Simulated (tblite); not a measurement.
Compound: C7H4F2N (doublet state).
Structure used (GFN2-xTB), in Å, numbered top down from 1:
```
atom  x, y, z in Å
C1    -0.7134    1.8532   -0.2330
C2     0.0197    0.7704    0.0265
C3    -0.3999   -0.6249   -0.1732
C4    -1.7086   -0.9836   -0.6961
N5    -2.6153   -0.2223   -1.0312
C6     0.6145   -1.4436    0.2016
C7     1.7159   -0.6247    0.6536
F8     2.8661   -1.1388    1.0896
C9     1.3772    0.6811    0.5559
F10    2.1075    1.7516    0.8698
H11   -1.7136    1.7193   -0.6281
H12   -0.3487    2.8526   -0.0653
H13   -1.8440   -2.0736   -0.7767
H14    0.6420   -2.5171    0.1843
```

Computed with GFN2-xTB (tblite): harmonic, unscaled wavenumbers at the GFN2-xTB geometry, gas phase. The method is semi-empirical: single wavenumbers can be off by several per cent or more. One conformer, not necessarily the lowest. Open shells enter through the occupations alone, without spin polarisation, and single modes of such species can be off by tens of per cent.

Harmonic wavenumbers (cm⁻¹): 103.9, 121.6, 171.1, 211.9, 237.8, 269.9, 299.8, 351.6, 397.1, 489.1, 522.7, 564.3, 622.5, 644.8, 687.3, 753.6, 809.2, 831.7, 834.5, 935.0, 1006.2, 1087.9, 1107.0, 1138.1, 1224.1, 1299.9, 1333.8, 1350.0, 1540.2, 1658.1, 1674.8, 1748.9, 2774.7, 3021.5, 3124.2, 3154.7.

A = 2465, B = 1047, C = 734.7 MHz; mass 140.031 u (most abundant isotopes); point group Cs, symmetry number 1; spin multiplicity 2.

Zero-point energy?

½Σν̃ = 19052 cm⁻¹ = 54.47 kcal/mol.

Entropy at 200 K, 1 bar (ideal gas, RRHO, classical rotation)?

Translation 38.76, rotation 28.33, vibration 13.14, spin (R ln 2) 1.38: S = 81.6 cal/(mol K).

And Cp and H(200 K) − H(0)?

Cp = 26.24 cal/(mol K), of which vibrations give 18.29 (their classical limit is 36 R = 71.5); H(200 K) − H(0) = 3.22 kcal/mol without the zero-point energy, 1.63 from vibrations.

How do the functions run with temperature in this model?

```
T (K)  S (cal/(mol K))  Cp (cal/(mol K))  H − H(0) (kcal/mol)  G − H(0) (kcal/mol)  ln q(vib)
  100             67.3              16.1                 1.09                -5.63       0.66
  300             94.0              35.2                 6.31               -21.89       4.64
  500            115.5              48.9                14.83               -42.90       9.06
  800            141.3              60.7                31.46               -81.58      15.32
 1000            155.4              65.2                44.08              -111.28      19.11
```

q(vib) and H(0) count from the zero-point level.

What must be added to the electronic energy to get the Gibbs energy at 200 K and 1 bar?

ZPE + [H(200 K) − H(0)] − T·S = 54.47 + 3.22 − 16.32 = 41.37 kcal/mol.

Which modes carry the vibrational entropy at 200 K?

103.9 cm⁻¹: 2.61; 121.6 cm⁻¹: 2.32; 171.1 cm⁻¹: 1.70; 211.9 cm⁻¹: 1.33; 237.8 cm⁻¹: 1.15; 269.9 cm⁻¹: 0.95 cal/(mol K); the other 30 give 3.09 together.

Hindered rotation and anharmonicity are outside this model. Other conformers, if any are populated, would add a mixing term that is left out.

Cost: the GFN2-xTB harmonic vibrations run behind this (14 atoms in its input) needed 0.4 s of wall time on one thread of Arm Neoverse V2. The host was shared with other jobs, which can slow a run.
